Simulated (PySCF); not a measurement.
# Structure from NMR data

An unknown has the formula C₆H₁₁NSi₂. Its calculated NMR data are:

1H NMR (400 MHz, computed): δ 7.48 (m, 2H), 6.98 (t, 1H), 6.77 (d, 2H), 5.18 (q, 2H), 3.50 (t, 3H), 3.05 (br s, 1H).

13C{1H} NMR (computed): δ 151.9 (C), 135.1 (CH, 2C), 122.5 (CH), 118.5 (CH, 2C).

Equivalent nuclei averaged, single conformer, non-relativistic, gas phase. σ from GIAO-PBE0/pcSseg-1; geometry from GFN2-xTB; PySCF 2.14.0 with density-fitted response routines.

Referencing at the same level of theory: 1H (31.72 ppm), 13C (186.93 ppm) vs TMS.

**Question.** Choose the structure that fits.
A. CC#CC#CCN([SiH3])[SiH3]
B. [SiH3]N[SiH2]c1ccccc1
C. [SiH3][SiH2]Nc1ccccc1
D. [SiH3]N([SiH3])C=C1C=CC=C1
E. N#CCC1=C(C[SiH3])C[SiH2]1
F. N#C/C=C\C[SiH2]/C=C/[SiH3]

**Answer.** C. 

The formula gives 4 degrees of unsaturation (1 ring in the answer). 4 carbon signals for 6 carbons: some carbons are equivalent by symmetry or fast rotation. Carbon types of the structure: 1 × C, 5 × CH, leaving 6 H on heteroatoms. δC 151.9: aromatic carbon bearing nitrogen; the electronegative substituent deshields the carbon that carries it. δC 135.1, 122.5, 118.5: aromatic CH. δH 7.48, 6.98, 6.77: hydrogen on an aromatic CH. δH 5.18: hydrogen on a silicon bonded to N, Si. δH 3.05: hydrogen on an aniline-type nitrogen; exchangeable, gas-phase position.

The others: [SiH3]N[SiH2]c1ccccc1 has carbons computed at 139.9, 139.9, 136.2, 133.4; N#C/C=C\C[SiH2]/C=C/[SiH3] would give 6 carbon signals, not 4; N#CCC1=C(C[SiH3])C[SiH2]1 would give 6 carbon signals, not 4; [SiH3]N([SiH3])C=C1C=CC=C1 would give 6 carbon signals, not 4; CC#CC#CCN([SiH3])[SiH3] would give 6 carbon signals, not 4.

OH/NH shifts are gas-phase values; hydrogen bonding in solution moves them, usually downfield. Shifts are as computed. Against solution values, carbons near 30 ppm lie about +3 ppm off and those near 130 ppm about +5 ppm. Of 1211 compounds with measured shifts, 218 miss one by over three times the rms of a fit or turn the order of signals round; such compounds aren't used in these exercises. No couplings were computed; multiplicities are counted from neighbouring protons, with m where these are inequivalent, close in shift, in a saturated or five-membered ring or joined by F or P, and br s for small geminal =CH2 splittings.

Cost: 6 timed runs behind this (PBE0/pcSseg-1 NMR shielding; inputs of 20 atoms) took 34 s to 2.8 min of wall time each (median 54 s), on one thread of various Arm Neoverse and Intel Xeon processors (where recorded). Some hosts were shared with other jobs, which can slow a run.
